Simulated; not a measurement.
Isoelectronic series with 61 electrons, each ion in its NIST ground configuration. Calculated with a radial shooting solver on a logarithmic mesh with Libxc functionals: scalar-relativistic Kohn-Sham, PBE, spin-polarised, spherical densities, finite nucleus; open shells are filled with parallel spins first (spin-orbit coupling, left out, can overturn this in heavy ions); Fermi nuclear charge, rms radius of each element as measured or else 0.836 A^(1/3) + 0.57 fm. Total energies (hartree) and mean radii <r> (bohr) (* marks an orbital that is empty in some or all of the ions):

| ion | configuration | E (hartree) | 5s down* | 5s up | 4f down | 4f up |
|---|---|---|---|---|---|---|
| Ac28+ | [Kr] 4d10 4f14 5s1 | -25349.6612 | 0.6502 | 0.6504 | 0.3620 | 0.3625 |
| Pa30+ | [Kr] 4d10 4f14 5s1 | -26787.0453 | 0.6221 | 0.6223 | 0.3465 | 0.3469 |
| Am34+ | [Kr] 4d10 4f14 5s1 | -29816.9321 | 0.5719 | 0.5720 | 0.3195 | 0.3198 |
| Bk36+ | [Kr] 4d10 4f14 5s1 | -31414.1717 | 0.5493 | 0.5494 | 0.3077 | 0.3079 |
| Es38+ | [Kr] 4d10 4f14 5s1 | -33067.2070 | 0.5282 | 0.5283 | 0.2967 | 0.2970 |
| Md40+ | [Kr] 4d10 4f14 5s1 | -34778.7053 | 0.5083 | 0.5084 | 0.2865 | 0.2868 |
| Lr42+ | [Kr] 4d10 4f14 5s1 | -36550.7468 | 0.4896 | 0.4898 | 0.2771 | 0.2773 |

Estimate the row of Np32+ ([Kr] 4d10 4f14 5s1).

Answer. E (hartree) -28275.8346; 5s down* 0.5961; 5s up 0.5962; 4f down 0.3324; 4f up 0.3328.

Cost: 8 timed runs behind this took 0.22 to 0.23 s of wall time each (median 0.23 s), on one thread (processor not recorded).
